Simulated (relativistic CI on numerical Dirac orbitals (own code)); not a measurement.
Calculated at this level of theory: Dirac-Coulomb-Breit CI, separate exchange-only KLI orbitals for each configuration, QED by a radiative potential, unscaled Slater integrals (own radial code, finite nucleus).

The strongest absorption lines from the ground level of an ion, among the configurations computed and to levels below about 191 eV (vacuum wavelength in Å, gf): 68.787 (0.079), 78.213 (0.73), 81.053 (0.57), 82.189 (0.25), 82.691 (0.4), 83.491 (0.25), 84.285 (0.42), 87.596 (0.15).

Question: Which ion is it?
A. Fm27+
B. No29+
C. Fm29+
D. Fm25+

Answer: A. Fm27+ has 73 electrons and the ground level 5s²5p⁶5d⁵ ⁴P5/2; the strongest line goes to 5s²5p⁶5d⁴5f ⁴G°7/2. The pattern of lines fixes the number of electrons, and along that sequence the line energies rise steadily with the charge (about as its square where n changes within one kind of shell, about linearly where n is kept but much faster in heavy ions where fine structure, which grows about as Z⁴, sets the gap, and irregularly where shells cross), which fixes Z. Configurations outside the model, such as inner-shell arrays, can give stronger lines. At this charge energies of transitions that change n are usually good to better than 1 %, and those within a shell (Δn = 0) to a few per cent. Terms inside the open d or f shell come out 10 to 20 % too wide with unscaled integrals.

LS names give the leading component of a level, which can be under half, so a name can repeat, a term be missing and a line seem to break the LS rules.

Timing: the calculation behind this took 1.2 s (wall time) on one thread of Arm Neoverse V2. The host was shared with other jobs, which can slow a run.
